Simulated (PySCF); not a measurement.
What went wrong, or what changed?

The sound run of Ra(SH)2 (singlet) uses PySCF 2.14.0, RKS BP86, Ra CRENBL with ECP78, S def2-SVP, H def2-SVP; non-relativistic Hamiltonian with scalar-relativistic core potentials where named; density fitting; no spin-orbit coupling, grid (50, 194), threshold 1e-8 and 55 cycles at the relaxed geometry. This run, with dm0 from free metal ions and neutral atoms, differs:

```python
mol = gto.M(atom='''
Ra    -1.71695     0.00000     0.00000
S     -0.06571     0.38756     2.40878
H      1.16952     0.21303     1.85617
S     -0.06571    -0.38756    -2.40878
H      1.16952    -0.21303    -1.85617''',
    basis={'Ra': 'CRENBL', 'S': 'def2-SVP', 'H': 'def2-SVP'},
    ecp={'Ra': 'CRENBL'},
    charge=0, spin=3)
mf = dft.UKS(mol, xc='B88,P86')
mf.grids.atom_grid = (50, 194)
mf = mf.density_fit()  # fitting sets: Ra AutoAux, S def2-universal-JKFIT, H def2-universal-JKFIT
mf.conv_tol = 1e-08; mf.max_cycle = 96
mf.kernel(dm0)
```

Problem. What was changed, and how did it end?

Solution. The spin was changed. The program refused it. The cycle limit differs too. These settings are unsound on purpose: the numbers aren't the compound's.
```
RuntimeError: Electron number 44 and spin 3 are not consistent
Note mol.spin = 2S = Nalpha - Nbeta, not 2S+1
```

Run from Python with OMP_NUM_THREADS=2; the lines above give its settings.

One of the runs behind this, made with PySCF (5 atoms in its input), took 3 min on 2 threads of Intel Xeon Platinum 8259CL (Skylake/Cascade Lake). The host was shared with other jobs, which can slow a run.
